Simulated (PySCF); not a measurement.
Bonding in `CC[AsH][SiH3]`

Compound: C2H9AsSi.
SMILES with atom numbers: `[CH3:1][CH2:2][AsH:3][SiH3:4]` (hydrogens: H5, H6, H7 on C1; H8, H9 on C2; H10 on As3; H11, H12, H13 on Si4)

Cartesian coordinates in Å at the PBE0-D3(BJ)/def2-SVP level; atoms count from 1:
```
atom  x, y, z in Å
C1    -1.744    0.134   -0.453
C2    -1.032   -0.892    0.413
As3    0.160   -0.034    1.759
Si4    1.828    0.671    0.233
H5    -1.037    0.703   -1.078
H6    -2.462   -0.352   -1.132
H7    -2.304    0.862    0.155
H8    -1.758   -1.484    0.992
H9    -0.452   -1.598   -0.200
H10    0.951   -1.296    2.098
H11    1.435    1.974   -0.386
H12    2.040   -0.327   -0.864
H13    3.111    0.871    0.972
```

Bond orders from the PBE0/pcSseg-1 density (PySCF). One conformer (not necessarily the lowest) at the PBE0-D3(BJ)/def2-SVP geometry, without solvent, vibrations or thermal averaging. The calculation is non-relativistic, for arsenic too.

**Question.** Where do the orders between heavy atoms depart from those drawn in the SMILES?

**Answer.** The largest departure is 0.071, at As3–Si4 (drawn single, 0.929).

**Question.** Give the Mayer order of every bond, beside its length.

**Answer.** 
| bond | drawn as | length (Å) | Mayer order |
| --- | --- | --- | --- |
| C1–C2 | single | 1.519 | 1.025 |
| C2–As3 | single | 1.993 | 1.002 |
| As3–Si4 | single | 2.368 | 0.929 |
| C1–H5 | single | 1.102 | 0.961 |
| C1–H6 | single | 1.102 | 0.963 |
| C1–H7 | single | 1.102 | 0.962 |
| C2–H8 | single | 1.101 | 0.940 |
| C2–H9 | single | 1.100 | 0.939 |
| As3–H10 | single | 1.527 | 0.930 |
| Si4–H11 | single | 1.495 | 0.935 |
| Si4–H12 | single | 1.498 | 0.916 |
| Si4–H13 | single | 1.494 | 0.943 |

**Question.** Sum the orders of all bonds at each heavy atom with more than one neighbour and set the sums beside the valence in the SMILES.

**Answer.** C1 3.911 (drawn 4), C2 3.906 (drawn 4), As3 2.861 (drawn 3), Si4 3.723 (drawn 4). Orders between atoms that aren't bonded are not in these sums.

Mayer orders depend on the basis set.

The run behind these numbers computed NMR shieldings as well. Time: 19 s of wall time (grids of density and orbitals included); peak memory 0.84 GiB. Hardware: one thread, Arm Neoverse V1 (aarch64), shared host with 32 logical CPUs at a one-minute load of 9.5.
